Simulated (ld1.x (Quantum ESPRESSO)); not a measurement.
Cutoff test, thorium (Th), TM semilocal

```json
{
 "Element": "thorium",
 "Generator": "ld1.x (Quantum ESPRESSO) 7.5",
 "Type": "norm-conserving Troullier–Martins (semilocal form)",
 "Functional": "PBE",
 "Relativity": "scalar-relativistic",
 "Frozen core": "[Rn]",
 "Valence charge": "4",
 "Reference configuration": "5f0 6d2 7s2 7p0",
 "Partial waves": "7p (bound, empty): rc 3.15 bohr; 6d (bound): rc 3.00 bohr; 5f (bound, empty): rc 1.35 bohr; 7s (bound): rc 3.45 bohr",
 "Local potential": "the s channel",
 "Core correction": "a·sin(br)/r model core inside 0.70 bohr"
}
```

The pseudo-atom Hamiltonian at the reference potential is diagonalised in spherical Bessel functions j_l(qr) that vanish at 20 bohr, with q² up to the cutoff. All-electron valence levels (Ry): 7p -0.0917, 6d -0.2267, 5f -0.2796, 7s -0.3244.

Problem. How do the lowest levels (Ry) of each channel move with the cutoff, and are there ghosts?

Solution.

| cutoff (Ry) | p #1 | p #2 | d #1 | d #2 | f #1 | s #1 | Σ f·Δε (mRy) |
| --- | --- | --- | --- | --- | --- | --- | --- |
| 8 | -0.0858 | 0.0522 | -0.2247 | 0.0473 | 0.0939 | -0.3241 | 4.6 |
| 10 | -0.0874 | 0.0517 | -0.2264 | 0.0471 | 0.0938 | -0.3242 | 0.8 |
| 12 | -0.0879 | 0.0514 | -0.2265 | 0.0471 | 0.0937 | -0.3242 | 0.5 |
| 15 | -0.0880 | 0.0513 | -0.2266 | 0.0471 | 0.0935 | -0.3243 | 0.3 |
| 400 | -0.0917 | 0.0461 | -0.2267 | 0.0471 | -0.2796 | -0.3244 | 0.0 |

Result: no extra level below or beside the all-electron valence levels (p, d, f, s tested); the semilocal form is local in each channel, so this says nothing of the separable form that plane-wave codes build from it; 10 mRy is reached at 8 Ry and 1 mRy at 10 Ry.

The cutoffs count occupied waves only; the empty 5f level needs 90 Ry at the loose tolerance. 1 of 7 tests not solved or not reliable.

Cost: the run behind this took 2.3 s on one thread (processor not recorded).
